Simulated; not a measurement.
Values are calculated unless marked as measured or tabulated.
Rn, configuration [Hg] 6p5 7s1 (not the ground configuration). Code: a radial shooting solver on a logarithmic mesh with Libxc functionals. Model: Dirac Kohn-Sham, LDA (Slater exchange, Perdew-Wang correlation), spin-unpolarised, spherical densities, finite nucleus; open shells fill j = l - 1/2 first; Fermi nuclear charge, rms radius 5.6915 fm.

Normalised radial functions P(r) = r R(r) (large component), r in bohr:

r,6p3/2
0.000689,0.0004
0.0009565,0.0007
0.001328,0.0012
0.001843,0.0023
0.002559,0.0041
0.003552,0.0073
0.004931,0.0127
0.006845,0.0218
0.009502,0.0360
0.0133,0.0573
0.01846,0.0836
0.02562,0.1089
0.03557,0.1175
0.04938,0.0850
0.06855,-0.0043
0.09516,-0.1197
0.1321,-0.1599
0.1834,-0.0285
0.2566,0.1897
0.3562,0.1932
0.4945,-0.1080
0.6865,-0.3573
0.9529,-0.1647
1.323,0.3408
1.836,0.6965
2.549,0.6699
3.539,0.4049
4.952,0.1533
6.874,0.0355
9.543,0.0041
13.25,0.0002
18.39,0.0000

6p3/2: eigenvalue -9.938 eV, 4 radial nodes at r = 0.0677, 0.191, 0.448, 1.07 bohr, <r> = 2.48 bohr, 90 % of the charge inside 3.67 bohr.

Time and hardware: the calculation behind this took 0.19 s of wall time on one thread (processor not recorded).
